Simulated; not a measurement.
Co I, configuration [Ar] 3d5 4s2 4d2 (not the ground configuration).

Method: Dirac Kohn-Sham, PBE, spin-unpolarised, spherical densities, point nucleus; open shells fill j = l - 1/2 first; computed with a radial shooting solver on a logarithmic mesh with Libxc functionals.

Energy parts (eV):
total: -37873.636
kinetic: 38446.885
electron-nucleus: -90254.573
Hartree: 15523.605
exchange-correlation: -1589.552

Orbitals (lengths in bohr, moments of r in powers of bohr; <r^-3> diverges for s and p1/2):
orbital  occ.  eigenvalue (eV)  <r^-3>
1s1/2       2        -7616.045       -
2s1/2       2        -924.9463       -
2p1/2       2        -805.6858       -
2p3/2       4        -790.8757   534.7
3s1/2       2        -125.9780       -
3p1/2       2         -90.0863       -
3p3/2       4         -88.1434   70.65
3d3/2       4         -29.9098   7.227
3d5/2       1         -29.6736   7.095
4s1/2       2         -15.0659       -
4p1/2       0          -8.2933       -
4p3/2       0          -8.1360   5.746
5s1/2       0          -2.2414       -
4d3/2       2          -1.1293  0.1646
4d5/2       0          -1.1242  0.1621

The highest occupied level is 4d3/2 at -1.129 eV. The configuration is held as typed, so some empty levels lie below it. The density falls to 0.001 e/bohr^3 at r = 5.26 bohr. Summed over all electrons, <r^2> = 106.6 bohr^2, which gives a Langevin (diamagnetic) susceptibility term of -84.4 x 10^-6 cm^3/mol.

Cost: the run behind this needed 0.19 s (wall time) on one thread (processor not recorded).
